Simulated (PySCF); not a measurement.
## Ra(OH)2(NH3) at several levels of theory

Computed with PySCF 2.14.0 (density fitting, no spin-orbit coupling) at the geometry relaxed with PBE:

```xyz
9
Ra(OH)2(NH3) (singlet)
Ra    0.0779    0.0767   -0.2538
O     1.9885   -0.4389    1.0765
H     2.5690   -0.4047    1.8539
O    -1.3505    1.4710    1.0451
H    -1.6190    1.9970    1.8154
N    -1.2662   -2.3083    0.9127
H    -0.9919   -2.1059    1.8866
H    -2.2951   -2.3535    0.9305
H    -0.9457   -3.2722    0.7438
```

| level | basis | state | HOMO (eV) | gap (eV) | charge on Ra1 (e) | dipole about the centre of mass (D) | largest force component (eV/Å) |
| --- | --- | --- | --- | --- | --- | --- | --- |
| PBE | Ra CRENBL with ECP78, O def2-SVP, H def2-SVP, N def2-SVP | singlet | -4.20 | 2.80 | 0.76 | 4.95 | 0.02 |
| CAM-B3LYP | the same | singlet | -7.05 | 6.72 | 0.92 | 5.44 | 0.44 |
| TPSSh | the same | singlet | -4.79 | 3.76 | 0.89 | 5.24 | 0.23 |
| M06-L | the same | singlet | -4.12 | 3.48 | 1.02 | 5.30 | 0.56 |
| PBE | Ra CRENBL with ECP78, O def2-TZVP, H def2-TZVP, N def2-TZVP | singlet | -4.51 | 3.04 | 1.23 | 5.41 | 0.35 |
| PBE | Ra cc-pVDZ-X2C, O x2c-SVPall, H x2c-SVPall, N x2c-SVPall | singlet | -4.27 | 2.83 | 0.65 | 4.94 | 0.25 |

Charges are Mulliken's, which hang on the basis. The relaxation used the grid (50, 194), these runs (75, 302) or, all-electron (x2c bases, spin-free X2C Hamiltonian), (99, 590).

Problem. What does PBE0 with Ra CRENBL with ECP78, O def2-SVP, H def2-SVP, N def2-SVP give here?

Solution. state singlet, HOMO (eV) -5.65, gap (eV) 4.81, charge on Ra1 (e) 0.93, dipole about the centre of mass (D) 5.34, largest force component (eV/Å) 0.50. Time: 5.4 s on 2 threads of Arm Neoverse V1 (shared host), from an already converged density.

In the first row's basis the gap widens with exact exchange: 2.8 to 3.5 eV for PBE, M06-L (none); 3.8 to 4.8 eV for TPSSh, PBE0 (a fixed share); 6.7 eV for CAM-B3LYP (rising or full at long range).
